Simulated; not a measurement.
Ligand exchange: HOF + GeH3I → HOI + GeH3F

Species: HOF (hypofluorous acid) `OF`, singlet; GeH3I `[GeH3][I]`, singlet; HOI (hypoiodous acid) `OI`, singlet; GeH3F (fluorogermane) `[F][GeH3]`, singlet. The partners trade F for I: O–F and Ge–I bonds give way to O–I and Ge–F.

Shapes, held fixed at every level: PBE0-D4/def2-TZVP. Programs: an electronic-structure code. The zero-point and thermal change to 298 K, harmonic and unscaled (PBE0-D4/def2-TZVP), is -0.8 kJ/mol.

Task: Estimate ΔH(298 K) of this reaction.

Result: The highest level, CCSD(T)/def2-TZVPP, gives ΔH(298 K) = -240.4 kJ/mol; the levels span -240.4 to -210.9. The column of differences is taken from that level and isn't an error. No measured value is set beside it here. For atoms past krypton def2 sets carry core potentials with scalar relativity. Relativity is left out for Ge. Outer-core shells of Ge, I are correlated in most correlated rows, in sets that cover them unevenly. Core time is wall time times threads, on shared x86 and Arm servers, and rough.

| level | kind | ΔH(298 K) (kJ/mol) | less CCSD(T)/def2-TZVPP | core time (sum over the molecules) |
| --- | --- | --- | --- | --- |
| HF/def2-SVP | Hartree–Fock | -228.6 | +11.8 | – |
| SPW92/def2-TZVPP | LDA | -228.1 | +12.3 | 7.3 s |
| PBE-D4/def2-TZVPP | GGA | -222.7 | +17.7 | 9 s |
| r2SCAN-D4/def2-TZVPP | meta-GGA | -233.2 | +7.2 | 18 s |
| B3LYP-D4/def2-TZVPP | global hybrid | -239.3 | +1.1 | 13 s |
| r2SCAN0-D4/def2-TZVPP | global hybrid | -234.4 | +6.0 | 19 s |
| CCSD(T)/def2-SVP | coupled cluster or CI | -210.9 | +29.5 | 12 s |
| CCSD(T)/def2-TZVPP | coupled cluster or CI | -240.4 | 0.0 | 72 s |

Cost: 32 timed runs behind this (inputs of 3 to 5 atoms) took 0.25 to 36 s of wall time each (median 1.1 s), on 2 to 4 threads of various AMD EPYC, Arm Neoverse and Intel Xeon processors (where recorded). Among them: PBE-D4/def2-TZVPP single point (4 runs), 0.35 to 1.8 s each; PBE0-D4/def2-TZVP vibrational analysis (4 runs), 3.3 to 36 s each. Each time covers all that its run computed. Some hosts were shared with other jobs. The program was a development build.
